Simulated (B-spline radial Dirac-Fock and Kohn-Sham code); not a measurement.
**Binding energies of Hs in different valence configurations**

Model: Dirac-Fock ΔSCF + Breit + QED. Program: a radial finite-basis atomic code. Electron correlation is not included.

Reference: the tabulated ground configuration [Rn] 5f14 6d6 7s2, with 3p1/2 8810.1 eV, 4d3/2 1447.3 eV, 4d5/2 1347.4 eV, 5p1/2 565.4 eV, 5f5/2 51.07 eV, 6p3/2 47.90 eV, Kα1 148041.2 eV, Kβ1 166330.9 eV, Lα1 19408.3 eV, Lβ2 23647.9 eV.

Shifts from the reference in eV.

```
        configuration  average energy  3p1/2  4d3/2  4d5/2  5p1/2  5f5/2  6p3/2    Kα1    Kβ1    Lα1    Lβ2
        [Rn] 5f14 6d8           +5.87  -3.72  -3.61  -3.66  -3.62  -3.61  -2.70  +0.28  +0.23  -0.05  -0.10
    [Rn] 5f14 6d7 7s1           +2.45  -1.97  -1.94  -1.93  -1.92  -1.91  -1.43  +0.12  +0.09  -0.03  -0.06
[Rn] 5f14 6d6 7s1 7p1           +5.26  +2.04  +2.05  +2.05  +2.06  +2.04  +1.97  +0.01   0.00  -0.01  -0.02
[Rn] 5f14 6d5 7s2 7p1           +3.54  +4.10  +4.05  +4.06  +4.04  +4.01  +3.38  -0.13  -0.10  +0.03  +0.06
```

Values without a named source are computed, but for edge energies of neutral atoms, which are taken from tables.
